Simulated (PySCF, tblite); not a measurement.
C₄H₄F₂SeSi.
Structure used (GFN2-xTB), in Å, numbered top down from 1:
```xyz
12
C4H4F2SeSi angstrom
C      2.777   -0.711   -0.672
C      1.701   -0.751   -0.145
C      0.405   -0.777    0.453
Se    -1.056   -1.463   -0.805
C     -1.872    0.334   -0.479
F     -3.103    0.225    0.115
Si    -0.465    0.919    0.695
F      0.350    2.115   -0.004
H      3.727   -0.685   -1.117
H      0.407   -1.422    1.334
H     -2.025    0.865   -1.423
H     -0.846    1.350    2.023
```

Jobs on this species (12 atoms, 94 electrons) with PySCF (density fitting). Hardware: Arm Neoverse N1, one thread, shared host. The host was shared with other jobs, so the times are rough.

Problem. Rank these jobs by wall time, shortest first.
B. wB97X-D/def2-SVPD; 8 singlets by full TDDFT, 3 Tamm–Dancoff triplets, polarisability, density and orbital grids written; 223 basis functions
C. PBE0/pcSseg-1; shieldings, ring-centre shieldings, charges and field gradients; 187 basis functions

Solution. C (57 s), B (2.0 min).

All jobs:

| level and settings | work | basis functions | SCF cycles | wall time |
| --- | --- | --- | --- | --- |
| PBE0/pcSseg-1 | shieldings, ring-centre shieldings, charges and field gradients | 187 | 13 | 57 s |
| wB97X-D/def2-SVPD | 8 singlets by full TDDFT, 3 Tamm–Dancoff triplets, polarisability, density and orbital grids written | 223 | 13 | 2.0 min |
